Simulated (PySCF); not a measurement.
## The second ionisation energy along the 6p block

Calculated with PySCF 2.14 from differences of total energies of unrestricted determinants, without spin-orbit coupling. Values in eV. The last column holds reference values (NIST; (s) semi-empirical, (t) theoretical, else measured). Unmarked ones compare directly (S terms, centres of terms, or small fine structure); those marked * lie between the lowest fine-structure levels and include a spin-orbit shift.

```csv
element,configurations,LDA,PBE,PBE0,r2SCAN,MP2 (valence),CCSD(T) (valence),reference
"Tl (aug-cc-pVDZ-PP with ECP60MDF, ECP)",[Xe] 4f14 5d10 6s2 → [Xe] 4f14 5d10 6s1,20.950,20.491,20.177,20.322,18.844,19.068,20.428
"Pb (aug-cc-pVDZ-PP with ECP60MDF, ECP)",[Xe] 4f14 5d10 6s2 6p1 → [Xe] 4f14 5d10 6s2,13.888,13.683,13.708,13.772,13.298,13.358,13.869
"Bi (aug-cc-pVDZ-PP with ECP60MDF, ECP)",[Xe] 4f14 5d10 6s2 6p2 → [Xe] 4f14 5d10 6s2 6p1,15.977,15.765,15.821,15.905,15.491,15.528,16.703 *
"Po (aug-cc-pVDZ-PP with ECP60MDF, ECP)",[Xe] 4f14 5d10 6s2 6p3 → [Xe] 4f14 5d10 6s2 6p2,18.049,17.844,17.941,18.069,17.719,17.718,19.3 ± 1.7 (s) *
"At (aug-cc-pVDZ-PP with ECP60MDF, ECP)",[Xe] 4f14 5d10 6s2 6p4 → [Xe] 4f14 5d10 6s2 6p3,18.025,17.678,17.677,17.621,16.974,17.030,17.88 ± 0.02 (s) *
"Rn (aug-cc-pVDZ-PP with ECP60MDF, ECP)",[Xe] 4f14 5d10 6s2 6p5 → [Xe] 4f14 5d10 6s2 6p4,20.193,19.855,19.892,19.851,19.358,19.377,18.99 ± 0.06 (t) *
```

For Bi, Po, At, Rn a determinant mixes LS terms or the coupling is close to jj, so these rows are model values.

"Valence" correlates the outer s and p shells and, in groups 3 to 12 and the f block, the outer d or f shell, open or full, or the next shell where the ion has no valence electron left; the wider scheme adds the next inner shell.
